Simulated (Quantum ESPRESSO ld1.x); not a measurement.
Values are calculated unless marked as measured or tabulated.
All-electron atom: Ra2+ in [Rn].

Level of theory: scalar-relativistic Kohn-Sham, LDA (Slater exchange, VWN5 correlation), spin-polarised, spherical densities, point nucleus (ld1.x of Quantum ESPRESSO 7.5).

Energy parts (hartree):
part                      energy
total                 -24960.978
kinetic                28873.061
electron-nucleus      -62772.329
Hartree                 9361.596
exchange-correlation    -423.306

Orbitals (lengths in bohr, moments of r in powers of bohr):
orbital  occ.  eigenvalue (hartree)      <r^2>
1s          2            -3828.4636  0.0002961
2s          2             -704.0057   0.004451
2p          6             -593.2082   0.003898
3s          2             -174.9652    0.02854
3p          6             -143.8583    0.03015
3d         10             -115.0410    0.02503
4s          2              -43.2421     0.1335
4p          6              -33.0669     0.1546
4d         10              -22.2196     0.1702
4f         14              -10.4870     0.1772
5s          2               -9.3748     0.5973
5p          6               -6.3260     0.7651
5d         10               -3.0048      1.130
6s          2               -1.7482      3.098
6p          6               -1.0609      4.761
7s          0               -0.4653      16.63
6d          0               -0.4337      11.24
7p          0               -0.3131      26.83
5f          0               -0.3103      6.641

The highest occupied level is 6p at -28.869 eV. For comparison, the ionisation energy in NIST's Atomic Spectra Database is 31 eV (theoretical). In exact Kohn-Sham theory the highest level is minus the ionisation energy, but local and semilocal functionals leave it too shallow, through self-interaction and a potential that decays too fast; potentials with the right tail come closer. Summed over all electrons, <r^2> = 57.74 bohr^2, which gives a Langevin (diamagnetic) susceptibility term of -45.7 x 10^-6 cm^3/mol. The density falls to 0.001 e/bohr^3 at r = 3.92 bohr.

Beside tabulated values, note that scalar-relativistic runs lack spin-orbit coupling.

Time and hardware: the calculation behind this took 0.92 s of wall time on one thread (processor not recorded).
